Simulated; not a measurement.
Computed with an electronic-structure code on PBE0-D4/def2-TZVP structures; ΔE is electronic, products minus reactants. CCSD(T)/CBS adds triple-zeta CCSD(T) − MP2 to the extrapolated MP2 energy (def2 sets, frozen cores). DFT in def2-TZVPP. B3LYP here is the variant with VWN-RPA as its local correlation; programs differ in this. One conformer a species, not always the lowest.

`OB([SiH3])OCF` + ethanol → `CCOCF` + `OB(O)[SiH3]`  (substitution at a C–O bond)

| level | ΔE (kJ/mol) | difference from CCSD(T)/CBS |
| --- | --- | --- |
| PBE-D4 | -19.5 | -1.4 |
| r2SCAN-D4 | -19.0 | -0.9 |
| PBE0-D4 | -18.5 | -0.4 |
| ωB97X-V | -17.9 | 0.2 |
| ωB97M-V | -18.2 | -0.1 |
| PBE | -20.5 | -2.4 |
| r2SCAN | -19.2 | -1.1 |
| B3LYP | -19.9 | -1.8 |
| HF/def2-TZVPP | -18.1 | 0.0 |
| MP2/def2-TZVPP | -20.0 | -1.9 |
| SCS-MP2/def2-TZVPP | -19.2 | -1.1 |
| CCSD(T)/def2-TZVPP | -18.0 | 0.1 |
| MP2/def2-QZVPP | -20.1 | -2.0 |
| SCS-MP2/def2-QZVPP | -19.3 | -1.2 |
| HF/CBS(def2) | -18.2 | -0.1 |
| MP2/CBS(def2) | -20.1 | -2.0 |
| CCSD(T)/CBS | -18.1 | 0 |

Largest T1 diagnostic among the species: 0.014.

CCSD(T)/CBS has its own doubt, a few kJ/mol and more with outer-core shells, so smaller differences from it don't rank the levels.

Wall times of runs on species here (9 to 12 atoms): PBE-D4/def2-TZVPP single point (4 runs), 1.8 to 3.1 s each; CCSD(T)/def2-TZVPP single point (4 runs), 30 s to 3.5 min each. They ran on 2 to 4 threads of Arm Neoverse V2 or Intel Xeon Platinum 8259CL (where recorded). Some hosts were shared, so the times are rough. The program was a development build.
